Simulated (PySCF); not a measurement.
Isomers of C7H14O2Si, mass 158.076 u with the commonest isotopes. Level of theory: PBE0/pcSseg-1 in PySCF (dipole) on a GFN2-xTB geometry, gas phase. One conformer each, none proved a minimum here; rigid rotors.

Task: Order these by out-of-plane moment Σ m c² = (Ia + Ib − Ic)/2, smallest first.
A. `[O:1]=[C:2]([CH2:3][O:4][SiH3:5])[CH:6]1[CH2:7][CH2:8][CH2:9][CH2:10]1` with O1–C2–C3–O4 -3°, C2–C3–O4–Si5 5°, O1–C2–C6–C7 -27°, C2–C6–C7–C8 140°, C6–C7–C8–C9 -39°, C7–C8–C9–C10 42°, C8–C9–C10–C6 -28°
B. `[CH3:1][C:2]#[C:3][CH2:4][SiH2:5][O:6][C@@H:7]([CH3:8])[CH2:9][OH:10]` with C3–C4–Si5–O6 59°, C4–Si5–O6–C7 -61°, Si5–O6–C7–C8 103°, O6–C7–C9–O10 -55°, C7–C9–O10–H 44°
C. `[CH3:1][O:2][CH2:3][C:4](=[O:5])/[CH:6]=[CH:7]/[SiH:8]([CH3:9])[CH3:10]` with C1–O2–C3–C4 70°, O2–C3–C4–O5 -149°, C3–C4–C6–C7 -174°, C6–C7–Si8–C9 121°
D. `[CH3:1][C:2](=[O:3])[C@H:4]1[CH2:5][O:6][Si:7]([CH3:8])([CH3:9])[CH2:10]1` with C1–C2–C4–C5 73°, C2–C4–C5–O6 78°, C4–C5–O6–Si7 28°, C5–O6–Si7–C8 -128°, O6–Si7–C10–C4 -17°
E. `[CH3:1][C:2](=[O:3])[C@@:4]([CH3:5])([CH:6]=[O:7])[CH2:8][CH2:9][SiH3:10]` with C1–C2–C4–C5 168°, C2–C4–C6–O7 76°, C2–C4–C8–C9 175°, C4–C8–C9–Si10 174°
F. `[CH3:1][C:2](=[O:3])[O:4][SiH2:5][C:6]([CH3:7])=[C:8]([CH3:9])[CH3:10]` with C1–C2–O4–Si5 179°, C2–O4–Si5–C6 72°, O4–Si5–C6–C7 -4°
G. `[CH3:1][O:2][C@H:3]([SiH2:4][CH:5]=[C:6]=[O:7])[CH:8]([CH3:9])[CH3:10]` with C1–O2–C3–Si4 -94°, O2–C3–Si4–C5 152°, C3–Si4–C5–C6 -9°, O2–C3–C8–C9 -62°
H. `[CH3:1][SiH2:2][C@H:3]([O:4][CH:5]1[CH2:6][CH2:7]1)[C:8]([CH3:9])=[O:10]` with C1–Si2–C3–O4 177°, Si2–C3–O4–C5 147°, C3–O4–C5–C6 -84°, Si2–C3–C8–C9 94°

Result: B (51.36 u·Å²), F (51.78 u·Å²), A (65.97 u·Å²), H (76.20 u·Å²), C (79.31 u·Å²), D (81.02 u·Å²), G (123.71 u·Å²), E (136.70 u·Å²).

Task: Order these by rotational constant B, largest first.
A. `[CH3:1][C:2](=[O:3])[C@@:4]([CH3:5])([CH:6]=[O:7])[CH2:8][CH2:9][SiH3:10]` with C1–C2–C4–C5 168°, C2–C4–C6–O7 76°, C2–C4–C8–C9 175°, C4–C8–C9–Si10 174°
B. `[CH3:1][O:2][CH2:3][C:4](=[O:5])/[CH:6]=[CH:7]/[SiH:8]([CH3:9])[CH3:10]` with C1–O2–C3–C4 70°, O2–C3–C4–O5 -149°, C3–C4–C6–C7 -174°, C6–C7–Si8–C9 121°
C. `[CH3:1][O:2][C@H:3]([SiH2:4][CH:5]=[C:6]=[O:7])[CH:8]([CH3:9])[CH3:10]` with C1–O2–C3–Si4 -94°, O2–C3–Si4–C5 152°, C3–Si4–C5–C6 -9°, O2–C3–C8–C9 -62°
D. `[CH3:1][C:2](=[O:3])[C@H:4]1[CH2:5][O:6][Si:7]([CH3:8])([CH3:9])[CH2:10]1` with C1–C2–C4–C5 73°, C2–C4–C5–O6 78°, C4–C5–O6–Si7 28°, C5–O6–Si7–C8 -128°, O6–Si7–C10–C4 -17°
E. `[O:1]=[C:2]([CH2:3][O:4][SiH3:5])[CH:6]1[CH2:7][CH2:8][CH2:9][CH2:10]1` with O1–C2–C3–O4 -3°, C2–C3–O4–Si5 5°, O1–C2–C6–C7 -27°, C2–C6–C7–C8 140°, C6–C7–C8–C9 -39°, C7–C8–C9–C10 42°, C8–C9–C10–C6 -28°
F. `[CH3:1][SiH2:2][C@H:3]([O:4][CH:5]1[CH2:6][CH2:7]1)[C:8]([CH3:9])=[O:10]` with C1–Si2–C3–O4 177°, Si2–C3–O4–C5 147°, C3–O4–C5–C6 -84°, Si2–C3–C8–C9 94°
G. `[CH3:1][C:2]#[C:3][CH2:4][SiH2:5][O:6][C@@H:7]([CH3:8])[CH2:9][OH:10]` with C3–C4–Si5–O6 59°, C4–Si5–O6–C7 -61°, Si5–O6–C7–C8 103°, O6–C7–C9–O10 -55°, C7–C9–O10–H 44°
H. `[CH3:1][C:2](=[O:3])[O:4][SiH2:5][C:6]([CH3:7])=[C:8]([CH3:9])[CH3:10]` with C1–C2–O4–Si5 179°, C2–O4–Si5–C6 72°, O4–Si5–C6–C7 -4°

Result: D (841.2 MHz), C (808.2 MHz), F (732.1 MHz), G (689.3 MHz), A (606.2 MHz), H (590.8 MHz), E (546.8 MHz), B (465.2 MHz).

Task: Order these by rotational constant A, largest first.
A. `[CH3:1][O:2][C@H:3]([SiH2:4][CH:5]=[C:6]=[O:7])[CH:8]([CH3:9])[CH3:10]` with C1–O2–C3–Si4 -94°, O2–C3–Si4–C5 152°, C3–Si4–C5–C6 -9°, O2–C3–C8–C9 -62°
B. `[CH3:1][SiH2:2][C@H:3]([O:4][CH:5]1[CH2:6][CH2:7]1)[C:8]([CH3:9])=[O:10]` with C1–Si2–C3–O4 177°, Si2–C3–O4–C5 147°, C3–O4–C5–C6 -84°, Si2–C3–C8–C9 94°
C. `[CH3:1][C:2]#[C:3][CH2:4][SiH2:5][O:6][C@@H:7]([CH3:8])[CH2:9][OH:10]` with C3–C4–Si5–O6 59°, C4–Si5–O6–C7 -61°, Si5–O6–C7–C8 103°, O6–C7–C9–O10 -55°, C7–C9–O10–H 44°
D. `[CH3:1][C:2](=[O:3])[C@H:4]1[CH2:5][O:6][Si:7]([CH3:8])([CH3:9])[CH2:10]1` with C1–C2–C4–C5 73°, C2–C4–C5–O6 78°, C4–C5–O6–Si7 28°, C5–O6–Si7–C8 -128°, O6–Si7–C10–C4 -17°
E. `[CH3:1][C:2](=[O:3])[O:4][SiH2:5][C:6]([CH3:7])=[C:8]([CH3:9])[CH3:10]` with C1–C2–O4–Si5 179°, C2–O4–Si5–C6 72°, O4–Si5–C6–C7 -4°
F. `[CH3:1][O:2][CH2:3][C:4](=[O:5])/[CH:6]=[CH:7]/[SiH:8]([CH3:9])[CH3:10]` with C1–O2–C3–C4 70°, O2–C3–C4–O5 -149°, C3–C4–C6–C7 -174°, C6–C7–Si8–C9 121°
G. `[O:1]=[C:2]([CH2:3][O:4][SiH3:5])[CH:6]1[CH2:7][CH2:8][CH2:9][CH2:10]1` with O1–C2–C3–O4 -3°, C2–C3–O4–Si5 5°, O1–C2–C6–C7 -27°, C2–C6–C7–C8 140°, C6–C7–C8–C9 -39°, C7–C8–C9–C10 42°, C8–C9–C10–C6 -28°
H. `[CH3:1][C:2](=[O:3])[C@@:4]([CH3:5])([CH:6]=[O:7])[CH2:8][CH2:9][SiH3:10]` with C1–C2–C4–C5 168°, C2–C4–C6–O7 76°, C2–C4–C8–C9 175°, C4–C8–C9–Si10 174°

Result: G (2983 MHz), E (2395 MHz), D (2047 MHz), F (1899 MHz), H (1728 MHz), B (1560 MHz), C (1452 MHz), A (1280 MHz).

```json
{"SMILES": "CC(=O)[C@H]1CO[Si](C)(C)C1", "point group": "C1", "Ia (u·Å²)": "246.89", "Ib (u·Å²)": "600.82", "Ic (u·Å²)": "685.67", "κ": "-0.84", "μa (D)": "1.05", "μb (D)": "2.14", "μc (D)": "0.93"}
{"SMILES": "COCC(=O)/C=C/[SiH](C)C", "point group": "C1", "Ia (u·Å²)": "266.12", "Ib (u·Å²)": "1086.33", "Ic (u·Å²)": "1193.84", "κ": "-0.94", "μa (D)": "1.06", "μb (D)": "1.71", "μc (D)": "0.24"}
{"SMILES": "CO[C@H]([SiH2]C=C=O)C(C)C", "point group": "C1", "Ia (u·Å²)": "394.88", "Ib (u·Å²)": "625.29", "Ic (u·Å²)": "772.74", "κ": "-0.51", "μa (D)": "0.06", "μb (D)": "0.60", "μc (D)": "0.25"}
{"SMILES": "C[SiH2][C@H](OC1CC1)C(C)=O", "point group": "C1", "Ia (u·Å²)": "323.99", "Ib (u·Å²)": "690.34", "Ic (u·Å²)": "861.93", "κ": "-0.70", "μa (D)": "1.69", "μb (D)": "0.88", "μc (D)": "0.57"}
{"SMILES": "CC#CC[SiH2]O[C@@H](C)CO", "point group": "C1", "Ia (u·Å²)": "348.07", "Ib (u·Å²)": "733.23", "Ic (u·Å²)": "978.57", "κ": "-0.63", "μa (D)": "2.48", "μb (D)": "0.14", "μc (D)": "0.60"}
{"SMILES": "CC(=O)[C@@](C)(C=O)CC[SiH3]", "point group": "C1", "Ia (u·Å²)": "292.42", "Ib (u·Å²)": "833.70", "Ic (u·Å²)": "852.72", "κ": "-0.98", "μa (D)": "1.57", "μb (D)": "0.82", "μc (D)": "0.10"}
{"SMILES": "O=C(CO[SiH3])C1CCCC1", "point group": "C1", "Ia (u·Å²)": "169.39", "Ib (u·Å²)": "924.27", "Ic (u·Å²)": "961.71", "κ": "-0.98", "μa (D)": "3.65", "μb (D)": "1.69", "μc (D)": "0.85"}
{"SMILES": "CC(=O)O[SiH2]C(C)=C(C)C", "point group": "C1", "Ia (u·Å²)": "211.00", "Ib (u·Å²)": "855.46", "Ic (u·Å²)": "962.89", "κ": "-0.93", "μa (D)": "1.01", "μb (D)": "0.10", "μc (D)": "1.47"}
```

Timing: 8 timed runs behind this (PBE0/pcSseg-1 NMR shielding; inputs of 24 atoms) took 67 s to 3.3 min of wall time each (median 1.8 min), on one thread of various Arm Neoverse and Intel Xeon processors. The hosts were shared with other jobs, which can slow a run.
